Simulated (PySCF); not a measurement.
The PySCF input:
```python
from pyscf import gto, scf, dft

mol = gto.M(
    atom='''
C     1.260714   -0.091174    0.008767
C    -0.045805   -0.056533   -0.111372
C    -1.366154   -0.040746   -0.056395
H     1.869634   -0.426337   -0.644899
H     1.848636    0.700240    0.735566
H    -1.997719    0.251623   -0.904760
H    -1.814289   -0.220375    0.844291
''',
    basis='6-31g',
    charge=1,
    spin=1,
    verbose=4,
)

mf = dft.UKS(mol)
mf.xc = 'tpss'
mf.kernel()
g = mf.nuc_grad_method()
grad = g.kernel()
```

Task: What <S^2> does TPSS/6-31G, gradient in PySCF give?

Result: 0.757

Task: What nuclear repulsion energy does TPSS/6-31G, gradient give?

Result: 59.1157 Eh

Task: Estimate the total energy that TPSS/6-31G, gradient returns for this input.

Result: -116.2828 Eh

Task: What number of basis functions does TPSS/6-31G, gradient give?

Result: 35

Task: Give the HOMO energy at the level TPSS/6-31G, gradient.

Result: -13.45 eV

These values belong to the state on which the SCF converged, which isn't shown to be the lowest.
